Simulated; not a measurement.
Problem. The mean radii <r> (bohr) of the occupied orbitals of an atom or ion are listed with their occupations. Calculated with a radial shooting solver on a logarithmic mesh with Libxc functionals: scalar-relativistic Kohn-Sham, LDA (Slater exchange, Perdew-Wang correlation), spin-polarised, spherical densities, finite nucleus; Fermi nuclear charge, rms radius of each element as measured or else 0.836 A^(1/3) + 0.57 fm.

orbital  occ.      <r>
1s up       1  0.01070
1s down     1  0.01070
2s up       1  0.04486
2s down     1  0.04486
2p up       3  0.04413
2p down     3  0.04412
3s up       1   0.1166
3s down     1   0.1166
3p up       3   0.1247
3p down     3   0.1247
3d up       5   0.1146
3d down     5   0.1146
4s up       1   0.2491
4s down     1   0.2491
4p up       3   0.2759
4p down     3   0.2759
4d up       5   0.2848
4d down     5   0.2848
4f up       7   0.2721
4f down     7   0.2720
5s up       1   0.4962
5s down     1   0.4962
5p up       3   0.5695
5p down     3   0.5694
5d up       5   0.6492
5d down     5   0.6489
6s up       1    1.053
6s down     1    1.049
6p up       3    1.330
6p down     3    1.320
5f up       7   0.8323
5f down     7   0.8272
7s up       1    2.735
7s down     1    2.828
6d up       4    2.075
7p up       1    4.279

Name the element and its charge. Open shells, if any, are filled with parallel spins first.

Solution. Z = 107, bohrium, charge 0: Bh in [Rn] 5f14 6d4 7s2 7p1. The 1s radius gives Z: for a bare nucleus <r> = (2 gamma + 1)/(2Z) with gamma = sqrt(1 - (Z/c)^2), 0.01051 bohr for Z = 107, and screening makes it slightly larger (0.01070 here). The occupations add up to 107, and the charge is Z minus that.

Time and hardware: the run behind this took 0.49 s on one thread (processor not recorded).
